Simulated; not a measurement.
Species: Bh. Configuration: [Rn] 5f14 6d5 7s2.

Calculated with a radial shooting solver on a logarithmic mesh with Libxc functionals: non-relativistic Kohn-Sham, exchange-only LDA, spin-polarised, spherical densities, point nucleus; open shells are filled with parallel spins first (spin-orbit coupling, left out, can overturn this in heavy ions); relativity is left out, which matters for an element this heavy.

Energy parts (eV):
total: -999089.51
kinetic: 999089.51
electron-nucleus: -2370685.44
Hartree: 387050.43
exchange: -14544.00

Orbitals (lengths in bohr, moments of r in powers of bohr; <r^-3> diverges for s and p1/2):
orbital  occ.  eigenvalue (eV)       <r^4>  <r^-3>
1s up       1        -137396.9   1.784e-07       -
1s down     1        -137396.9   1.784e-07       -
2s up       1        -24573.97  0.00002723       -
2s down     1        -24573.83  0.00002723       -
2p up       3        -23900.48  0.00001672   45070
2p down     3        -23900.36  0.00001672   45070
3s up       1        -6509.059   0.0008356       -
3s down     1        -6508.996   0.0008356       -
3p up       3        -6167.125   0.0007134   10540
3p down     3        -6167.067   0.0007134   10540
3d up       5        -5525.905   0.0004408    1950
3d down     5        -5525.817   0.0004408    1950
4s up       1        -1778.240     0.01450       -
4s down     1        -1778.136     0.01450       -
4p up       3        -1611.797     0.01444    2926
4p down     3        -1611.688     0.01444    2926
4d up       5        -1298.587     0.01387   507.7
4d down     5        -1298.465     0.01387   507.7
4f up       7        -857.7977     0.01160   141.6
4f down     7        -857.6848     0.01160   141.6
5s up       1        -408.9289      0.2177       -
5s down     1        -408.7036      0.2175       -
5p up       3        -338.0476      0.2492   795.3
5p down     3        -337.8144      0.2487   795.4
5d up       5        -210.1312      0.3473   121.0
5d down     5        -209.8534      0.3454   121.1
5f up       7         -51.0647      0.9447   23.11
5f down     7         -50.4822      0.9043   23.33
6s up       1         -59.9960       5.183       -
6s down     1         -57.6351       4.986       -
6p up       3         -38.6934       8.109   131.1
6p down     3         -35.9433       7.805   136.2
6d up       5          -7.6771       42.05   10.56
6d down     0          -4.4436       62.37   10.40
7s up       1          -4.4599       343.3       -
7s down     1          -2.9336       679.5       -

The highest occupied level is 7s down at -2.934 eV. The configuration is held as typed, so some empty levels lie below it. Virial ratio -V/T = 2.00000. The electron density at the nucleus is 8.877e+05 e/bohr^3. The spin density at the nucleus is 0.921 e/bohr^3 (1s -0.051, 2s -0.066, 3s -0.129, 4s -0.054, 5s 0.082, 6s -5.144, 7s 6.282). Summed over all electrons, <r^2> = 98.31 bohr^2, which gives a Langevin (diamagnetic) susceptibility term of -77.9 x 10^-6 cm^3/mol.

The calculation behind this took 0.33 s on one thread (processor not recorded).
